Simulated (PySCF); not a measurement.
Compound: C2H10AsOPSi.
SMILES: `CCO[Si@H](P)[AsH2]`

Torsions of this conformer, `[CH3:1][CH2:2][O:3][Si@H:4]([PH2:5])[AsH2:6]`: C1–C2–O3–Si4 172°, C2–O3–Si4–P5 -46°, H–P5–Si4–O3 -174°, H–P5–Si4–O3 93°, H–As6–Si4–O3 -166°, H–As6–Si4–O3 -74°.

The closed-shell ground state was solved at several levels (PySCF, density fitting, gas phase). One conformer (not necessarily the lowest) at the PBE0-D3(BJ)/def2-SVP geometry, without solvent, vibrations or thermal averaging. The calculation is non-relativistic and has no spin–orbit coupling, an omission that weighs most on arsenic.

```csv
level,basis functions,total energy (Eh),HOMO (eV),LUMO (eV),gap (eV),dipole (D)
PBE0/pcSseg-1,190,-3023.2324,-7.45,-0.16,7.29,1.73
CAM-B3LYP/def2-SVPD,229,-3023.6964,-8.63,0.63,9.26,1.48
```

(1) Estimate the row for KT3/pcSseg-1, a basis of 190 functions; the other rows only guide the guess.

(2) Over all these levels, which gives the widest orbital gap and which the narrowest?

(3) How far do the dipole and the HOMO energy spread over the levels?

Results:

(1) Total energy -3039.4960 Eh, HOMO -6.34 eV, LUMO -1.00 eV, gap 5.34 eV, dipole 1.43 D.

(2) CAM-B3LYP/def2-SVPD (range-separated hybrid) has the widest, 9.26 eV, and KT3/pcSseg-1 (GGA) the narrowest, 5.34 eV. Functional and basis both differ between the two, so the spread mixes both effects.

(3) The dipole runs from 1.43 to 1.73 D (mean 1.55 D) and the HOMO from -8.63 to -6.34 eV.

Wall-clock times with 16 atoms in the input: KT3/pcSseg-1 NMR shielding, 36 s; PBE0/pcSseg-1 NMR shielding, 40 s; TDDFT CAM-B3LYP/def2-SVPD, 6 min. They ran on one thread (processor not recorded). Each time covers all that its run computed.
